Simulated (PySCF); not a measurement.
Orbital gap (eV) of eight compounds of closed-shell metals: PBE beside CAM-B3LYP, computed with PySCF for isolated molecules in the bases named; differences from unrounded values. The eight are the first of their class met in an unordered collection, after screening for sound electronic states; none was chosen by its value. Each molecule has one DFT geometry for both levels.

```tsv
molecule	basis	CAM-B3LYP	PBE	difference
C2H6AlClS, SMILES [CH3][Al]([S]C)[Cl]	def2-TZVP	8.86	4.67	-4.19
Al(Cl)(SeH)2 (AlClH₂Se₂), SMILES [SeH][Al]([Cl])[SeH]	def2-TZVP	8.58	4.46	-4.12
BrClGaHO, SMILES [OH][Ga]([Cl])[Br]	def2-TZVP	9.46	4.93	-4.53
Al(F)(Me)2(NH3) (C₂H₉AlFN), SMILES N.[CH3][Al]([CH3])[F] (of its parts, which are bonded in the computed structure), neutral, multiplicity 1	def2-TZVP	8.98	4.73	-4.25
Al(NHMe)(OH)2 (CH6AlNO2), SMILES [Al]([NH]C)([OH])[OH]	def2-TZVP	8.72	4.25	-4.47
Al(H)2(NMe2) (C₂H₈AlN), SMILES C[N](C)[AlH2]	def2-TZVP	7.92	3.74	-4.17
AlH6NO2Si, SMILES N[SiH2][Al]([OH])[OH]	def2-TZVP	9.03	4.53	-4.50
Mg(H)(iPr) (C₃H₈Mg), SMILES C[CH]([MgH])C	def2-TZVP	7.78	3.92	-3.85
```

PBE lies below CAM-B3LYP in 8 and above it in 0 of the eight; the mean signed difference is -4.26 and the largest -4.53 eV.
